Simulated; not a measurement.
`[NH2][Zn][CH2]C=O` + `CCO` → `[NH2][Zn][OH]` + `CCCC=O`  (formal exchange of groups at a Zn–C bond)

Computed with an electronic-structure code on PBE0-D4/def2-TZVP structures; ΔE is electronic, products minus reactants. CCSD(T)/CBS is the MP2 limit (def2-TZVPP, def2-QZVPP) plus CCSD(T) − MP2 in def2-TZVPP, frozen cores. Functionals use def2-TZVPP. B3LYP here is the variant with VWN-RPA as its local correlation; programs differ in this. Scalar relativity is left out up to krypton. Each species was taken in one conformer, which may not be the lowest.

```
         level  ΔE (eV)
        PBE-D4    -0.71
       ωB97M-V    -0.78
        B2PLYP    -0.79
         B3LYP    -0.72
 HF/def2-TZVPP    -0.78
 HF/def2-QZVPP    -0.81
MP2/def2-QZVPP    -0.91
CCSD/CBS(def2)    -0.89
```

Problem. What does CCSD(T)/CBS give? (Best estimate.)

Solution. The calculation gave: -0.88 eV. The listed levels differ from it by 0.17, 0.10, 0.09, 0.16, 0.10, 0.07, -0.03, -0.01 eV.

Largest T1 diagnostic among the species: 0.017.

The D4 term adds −0.04 eV with B3LYP and −0.02 eV with PBE0; it sums over pairs of atoms, weighted by their polarisabilities, and B3LYP, whose exchange is more repulsive, gets the larger term. In def2-TZVPP, CCSD(T) changes the Hartree–Fock value by −0.05 eV (the triples alone add +0.01 eV) and MP2 changes it by −0.09 eV.

CCSD(T)/CBS has its own doubt, a few kJ/mol, so smaller differences from it don't rank the levels.

Wall times of runs on species here (6 to 13 atoms): PBE-D4/def2-TZVPP single point (4 runs), 2 to 2.2 s each; B97M-V/def2-TZVPP single point (2 runs), 4.4 to 5.5 s each; PBE0-D4/def2-TZVP relaxation (4 runs), 14 to 46 s each; PBE0-D4/def2-TZVP vibrational analysis (2 runs), 63 to 65 s each. They ran on 2 to 4 threads of AMD EPYC 7B13 or Intel Xeon at 2.8 GHz (where recorded). Some hosts were shared with other jobs. The program was a development build.
